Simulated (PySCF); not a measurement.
Isomers of C2H6BN. Isolated molecules, 0 K electronic values unless said otherwise. One relaxed conformer stands for each flexible species; it need not be the lowest. Strings in code marks are SMILES.

A: `CCN=B`
B: `B/C=N\C`
C: `CBN=C`
D: `B/C=N/C`
E: `[H]/B=C/NC`
F: `BCN=C`

Question: Order them by HOMO–LUMO gap (lowest first) at the level PBE-D3(BJ)/def2-TZVP // B3LYP-D3(BJ)/def2-TZVP (PySCF 2.14.0).

Answer: E (1.68 eV), B (2.04 eV), D (2.87 eV), F (3.39 eV), C (4.44 eV), A (6.31 eV)
